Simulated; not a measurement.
A structure relaxed at r2SCAN-D4/def2-SVPD, charge -1, singlet:

```xyz
7

Ir    0.174    1.662    0.774
C    -2.192   -1.831    1.114
C     1.370    1.278   -0.622
C    -1.302   -1.021    0.704
C     0.652   -0.124   -0.711
C     1.664    0.145   -1.557
C    -0.365   -0.110    0.299
```

Task: Give its formula and point group.

Result: IrC6⁻. Point group Cs (tolerance 0.1 Å).

Task: Summarise the bond lengths by kind (pairs closer than 1.2 times the sum of covalent radii, bridged metal pairs left out).

Result: 6 × C–C 1.27 to 1.58 Å; 3 × C–Ir 1.88 to 2.37 Å. The metal has 3 neighbours: C 1.88 Å, C 2.37 Å, C 1.91 Å.

In the def2 sets Ir takes a core potential; there is no spin–orbit coupling. The restricted singlet is unstable towards broken spin symmetry in Hartree–Fock (as tested in another run); at r2SCAN-D4/def2-SVPD this wasn't settled. Another isomer (singlet) lies 1.71 eV lower at PBE0-D4/def2-TZVPD; other spin states weren't run for this one.

Timing: the r2SCAN-D4/def2-SVPD relaxation behind this (7 atoms in its input) took 29 s of wall time on 4 threads of Arm Neoverse V1. Command: `dft run in.yaml --threads 4 --pin off --events-out ev --progress --plain --max-ram 4787MiB`. The host was shared, so the time is rough. The program was a development build.
